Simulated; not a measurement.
Program: an electronic-structure code. Geometries: PBE0-D4/def2-TZVP. ΔE: electronic, gas phase. CCSD(T)/CBS adds triple-zeta CCSD(T) − MP2 to the extrapolated MP2 energy (def2 sets, frozen cores). DFT in def2-TZVPP. Each species was taken in one conformer, which may not be the lowest.

`CO[Si]([SiH3])(Cl)Cl` + `OB(Cl)CF` → `CO[Si](Cl)(Cl)Cl` + `OB([SiH3])CF`  (redistribution)

```tsv
level	ΔE (eV)
ωB97M-V	0.06
B2PLYP	0.11
HF/CBS(def2)	0.07
MP2/CBS(def2)	0.07
```

Question: What does CCSD(T)/CBS give? (Best estimate.)

Answer: Computed: +0.08 eV. The listed levels differ from it by -0.02, 0.03, -0.01, -0.01 eV.

Largest T1 diagnostic among the species: 0.013.

CCSD(T)/CBS has its own doubt, a few kJ/mol and more with outer-core shells, so smaller differences from it don't rank the levels.

Wall-clock times of runs on species here: PBE0-D4/def2-TZVP vibrational analysis (2 runs), 2 to 3.6 min each. They ran on 2 to 4 threads of Arm Neoverse V1 or Arm Neoverse V2. Shared hosts; development build.
